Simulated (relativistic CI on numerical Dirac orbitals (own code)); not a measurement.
**One change at a time: Ts⁹⁹⁺**

Base calculation: Dirac-Coulomb-Breit CI, orbitals from a KLI potential per configuration, QED by a radiative potential, unscaled Slater integrals.

Configuration list (outside the closed core [Ne]): 3s²3p⁶, 3s²3p⁵3d, 3s3p⁶3d, 3s²3p⁵4s, 3s²3p⁵4p, 3s²3p⁵4d, 3s²3p⁵4f, 3s3p⁶4s, 3s3p⁶4p, 3s²3p⁵5s, 3s²3p⁵5p, 3s3p⁶4d, 3p⁶3d4p, 3s3p⁶4f, 3s²3p⁵5d, 3s²3p⁵5f, 3s²3p⁵5g, 3s²3p⁵6s, 3s²3p⁵6p, 3s²3p⁵6d, 3s3p⁶5s, 3s3p⁶5p, 3p⁶3d², 3p⁵3d³, 3p⁵3d²4s, 3p⁵3d²4p, 3p⁵3d²4d, 3p⁵3d²4f, 3p⁶3d4s, 3p⁵3d4s², 3p⁵3d4s4p, 3p⁵3d4s4d, 3p⁵3d4s4f. Double excitations out of closed p, d and f shells are left out; levels of such configurations are missing from the list, as are those of other unlisted configurations, and high levels can miss mixing partners. These lack a partner that the ground configuration has and come out too high: 3s²3p⁵5s, 3s²3p⁵5p, 3s²3p⁵5d, 3s²3p⁵5f, 3s²3p⁵5g.

Variants: (1) Breit term removed; (2) configuration mixing switched off. Shifts of the energy above 3s²3p⁶ ¹S0, in eV, for the lowest level and the first level of each name with at least 55 % of one term (blank where a level changes its place among those of its configuration and J or its character, or is not in the variant):

| Level | Base | Δ(1) | Δ(2) |
| --- | --- | --- | --- |
| 3s²3p⁶ ¹S0 | 0.00 | 0.00 | 0.00 |
| 3s²3p⁵3d ³P°0 | 438.77 | +0.80 | -1.99 |
| 3s²3p⁵3d ³P°1 | 461.42 | +3.33 | -1.99 |
| 3s²3p⁵3d ³F°4 | 1093.07 | +17.33 | -1.93 |
| 3s²3p⁵3d ³D°3 | 1123.98 | +14.49 | -2.04 |
| 3s²3p⁵3d ¹P°1 | 1176.45 | +13.77 | -2.04 |
| 3s²3p⁵3d ³F°2 | 4245.87 | +43.85 | -1.94 |
| 3s3p⁶3d ³D1 | 4677.33 | +15.56 | -1.29 |
| 3s3p⁶3d ³D2 | 4691.97 | +17.71 | -1.36 |
| 3s3p⁶3d ³D3 | 5321.43 | +28.34 | -1.36 |
| 3s3p⁶3d ¹D2 | 5350.75 | +26.26 | -1.39 |
| 3s²3p⁵4s ³P°2 | 6124.64 | +12.06 | -1.71 |
| 3s²3p⁵4s ¹P°1 | 6133.16 | +12.48 | -1.69 |
| 3s²3p⁵4p ³D3 | 7767.88 | +17.15 | -1.91 |
| 3s²3p⁵4p ¹P1 | 7768.07 | +16.81 | -1.73 |
| 3s²3p⁵4p ³P2 | 7779.30 | +16.19 | -1.90 |
| 3s²3p⁵4p ¹S0 | 7819.66 | +14.98 | -1.45 |
| 3s²3p⁵4d ³P°0 | 7971.54 | +16.67 | -1.42 |
| 3s²3p⁵4d ³P°1 | 7980.14 | +18.24 | -1.70 |
| 3s²3p⁵4d ³F°4 | 8240.80 | +23.29 | -1.98 |
| 3s²3p⁵4d ¹P°1 | 8246.02 | +23.75 | -1.79 |
| 3s²3p⁵4d ³D°3 | 8252.43 | +22.39 | -2.01 |

At this charge energies of transitions that change n are usually good to better than 1 %, and those within a shell (Δn = 0) to a few per cent.

Ionisation energy from the two ground configurations alone: base 17170.8 eV; Breit term removed 17200.2 eV.

LS names give the leading component of a level, which can be under half, so a name can repeat, a term be missing and a line seem to break the LS rules.

Run times: 3 timed runs behind this needed 1.1 to 4.3 s of wall time each, on one thread of Arm Neoverse V2. The hosts were shared with other jobs, which can slow a run.
